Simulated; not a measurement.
The same ligand exchange along the group B, Al, In.

Calculated with an electronic-structure code (gas phase, PBE0-D4/def2-TZVP geometries, no zero-point term in ΔE). CCSD(T)/CBS adds triple-zeta CCSD(T) − MP2 to the extrapolated MP2 energy (def2 sets, frozen cores). This one scheme is used for every species. Functionals use def2-TZVPP. Elements past krypton have def2 core potentials. For Br, In outer-core shells are correlated without core-valence functions, which leaves a few kJ/mol of doubt a bond. Scalar relativity is left out up to krypton. One conformer a species, not always the lowest.

| reaction | B97M-V (eV) | CCSD(T)/def2-SVP (eV) | CCSD(T)/CBS(def2) (eV) |
| --- | --- | --- | --- |
| `CB(N)Cl` + HBr → `CB(Cl)Br` + NH₃ | 0.52 | 0.67 | 0.50 |
| `[CH3][Al]([NH2])[Cl]` + HBr → `[CH3][Al]([Cl])[Br]` + NH₃ | -0.70 | -0.67 | -0.73 |
| `[CH3][In]([NH2])[Cl]` + HBr → `[CH3][In]([Cl])[Br]` + NH₃ | -1.36 | -1.32 | -1.29 |

Largest T1 diagnostic: 0.013, for `[CH3][In]([NH2])[Cl]`.

Wall-clock times of runs on species here (2 to 9 atoms): PBE0-D4/def2-TZVPP single point (8 runs), 0.46 to 13 s each; PBE0-D4/def2-TZVP vibrational analysis (8 runs), 3.5 s to 3.6 min each. They ran on 2 to 4 threads of AMD EPYC 7R13 (where recorded). Some hosts were shared, and the program was a development build.
